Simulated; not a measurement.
Start from `CC[BH][AlH][CH3]` and change one atom or group to get `[BH2][AlH][CH3]`.

PBE0-D4/def2-TZVP geometries, multiplicity 1. Each molecule was computed in one conformer, which needn't be the lowest.

| property | `CC[BH][AlH][CH3]` |
| --- | --- |
| LUMO energy (ωB97M-V/def2-TZVPP) / eV | 0.26 |
| HOMO–LUMO gap (ωB97M-V/def2-TZVPP) / eV | 9.12 |
| LUMO energy (B3LYP/def2-TZVPP) / eV | -1.80 |
| HOMO energy (PBE0/def2-TZVPP) / eV | -6.73 |
| size of the dipole moment (ωB97M-V/def2-TZVPP) / D | 1.14 |
| HOMO–LUMO gap (B3LYP/def2-TZVPP) / eV | 4.76 |

(1) What does the change do to each property? (Best estimate.)

Results:

(1) Computed: 
| property | `[BH2][AlH][CH3]` | shift |
| --- | --- | --- |
| LUMO energy (ωB97M-V/def2-TZVPP) / eV | -0.28 | -0.54 |
| HOMO–LUMO gap (ωB97M-V/def2-TZVPP) / eV | 9.09 | -0.03 |
| LUMO energy (B3LYP/def2-TZVPP) / eV | -2.40 | -0.60 |
| HOMO energy (PBE0/def2-TZVPP) / eV | -7.23 | -0.50 |
| size of the dipole moment (ωB97M-V/def2-TZVPP) / D | 0.64 | -0.50 |
| HOMO–LUMO gap (B3LYP/def2-TZVPP) / eV | 4.64 | -0.12 |

With PBE0 the HOMO falls by 0.50 eV and the LUMO falls by 0.58 eV, so the gap narrows by about 0.08 eV. PBE moves the HOMO by -0.49 eV and ωB97M-V by -0.51 eV. Dipoles are sizes alone; their direction can turn.

B3LYP here is the variant with VWN-RPA as its local correlation; programs differ in this.

Positive LUMOs are unbound, so they and the gaps depend on the basis.

Wall times of runs on species here (9 to 15 atoms): PBE0-D4/def2-TZVPP single point (2 runs), 2.5 to 4.1 s each on 2 to 4 threads; B97M-V/def2-TZVPP single point, 9 s on 2 threads; PBE0-D4/def2-TZVP relaxation (2 runs), 13 to 93 s each on 2 to 4 threads; PBE0-D4/def2-TZVP vibrational analysis, 76 s on 2 threads. The processor was Arm Neoverse V1. The hosts were shared with other jobs. The program was a development build.
